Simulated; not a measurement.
Isoelectronic series with 47 electrons, each ion in its NIST ground configuration. All-electron calculation, scalar-relativistic Kohn-Sham, LDA (Slater exchange, Perdew-Wang correlation), spin-polarised, spherical densities, finite nucleus; open shells are filled with parallel spins first (spin-orbit coupling, left out, can overturn this in heavy ions); Fermi nuclear charge, rms radius of each element as measured or else 0.836 A^(1/3) + 0.57 fm. Program: a radial shooting solver on a logarithmic mesh with Libxc functionals. Total energies (hartree) and mean radii <r> (bohr) (* marks an orbital that is empty in some or all of the ions):

ion,configuration,E (hartree),5s up*,4d down
Ag,[Kr] 4d10 5s1,-5311.03114,3.092,1.412
In2+,[Kr] 4d10 5s1,-5875.38694,2.319,1.163
Sb4+,[Kr] 4d10 5s1,-6472.32988,1.939,1.010
I6+,[Kr] 4d10 5s1,-7102.04462,1.691,0.9005
Cs8+,[Kr] 4d10 5s1,-7764.8164,1.509,0.8163
La10+,[Kr] 4d10 5s1,-8460.9867,1.367,0.7485
Pr12+,[Kr] 4d10 5s1,-9190.9444,1.253,0.6924
Pm14+,[Kr] 4d10 5s1,-9955.1084,1.158,0.6448
Eu16+,[Kr] 4d10 4f1,-10754.4310,1.082,0.6091
Tb18+,[Kr] 4d10 4f1,-11589.1246,1.012,0.5728
Ho20+,[Kr] 4d10 4f1,-12459.5545,0.9502,0.5408
Tm22+,[Kr] 4d10 4f1,-13366.4018,0.8959,0.5124
Lu24+,[Kr] 4d10 4f1,-14310.1795,0.8475,0.4869
Ta26+,[Kr] 4d10 4f1,-15291.7130,0.8040,0.4638
Re28+,[Kr] 4d10 4f1,-16311.6103,0.7647,0.4430
Ir30+,[Kr] 4d10 4f1,-17370.6505,0.7288,0.4239
Au32+,[Kr] 4d10 4f1,-18469.6707,0.6961,0.4064
Tl34+,[Kr] 4d10 4f1,-19609.5543,0.6659,0.3904
Bi36+,[Kr] 4d10 4f1,-20791.2523,0.6381,0.3755
At38+,[Kr] 4d10 4f1,-22015.8651,0.6122,0.3618
Fr40+,[Kr] 4d10 4f1,-23284.0970,0.5882,0.3490
Ac42+,[Kr] 4d10 4f1,-24597.9712,0.5658,0.3370
Pa44+,[Kr] 4d10 4f1,-25958.1862,0.5448,0.3259

Cost: 23 timed runs behind this took 0.2 to 0.24 s of wall time each (median 0.21 s), on one thread (processor not recorded).
